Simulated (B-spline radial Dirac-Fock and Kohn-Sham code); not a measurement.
Characteristic X-ray lines: Mt³⁹⁺

System: meitnerium as Mt³⁹⁺ in the configuration 1s2 2s2 2p6 3s2 3p6 3d10 4s2 4p6 4d10 4f14 5s2 5p6 5d2 (predicted ground configuration).

The run's input, task.json:

```json
{"items": [{
  "Z": 109,
  "q": 39,
  "cfg": [[1, 0, 2], [2, 0, 2], [2, 1, 6], [3, 0, 2], [3, 1, 6], [3, 2, 10], [4, 0, 2], [4, 1, 6], [4, 2, 10], [4, 3, 14], [5, 0, 2], [5, 1, 6], [5, 2, 2]],
  "A": 277,
  "rrms": 6.0196,
  "do": ["binding"]
}]}
```

Command: `python xray_run.py task.json out`

Calculated with a B-spline atomic structure program, using relaxed Dirac-Fock hole states (ΔSCF) with Breit and QED corrections and a finite nucleus. A line energy is the difference of two single-hole energies; the list is a selection of electric-dipole transitions between resolved j subshells. Correlation and solid-state effects are left out.

```
 line  energy (eV)  wavelength (Å)
 K-N3     175530.3        0.070634
 K-N2     174886.3        0.070894
 K-M3     170460.7        0.072735
 K-M2     168233.3        0.073698
 K-L3     151773.0        0.081691
 K-L2     142597.0        0.086947
L1-O3      35590.3         0.34837
L1-N3      33999.0         0.36467
L1-N2      33355.1         0.37171
L2-N4      33300.4         0.37232
L2-N1      32051.5         0.38683
L1-M3      28929.5         0.42857
L2-M4      28615.1         0.43328
L1-M2      26702.1         0.46432
L2-M1      25140.4         0.49317
L3-O1      25020.9         0.49552
L3-N5      24233.1         0.51163
L3-N4      24124.4         0.51394
L3-N1      22875.5         0.54200
L3-M5      19829.9         0.62524
L3-M4      19439.1         0.63781
L3-M1      15964.4         0.77663
M3-N5       5545.3          2.2358
M4-N6       5270.8          2.3523
M5-N7       4911.3          2.5245
M5-N6       4879.9          2.5407
M5-N3       3927.4          3.1569
M4-N2       3674.3          3.3744
```
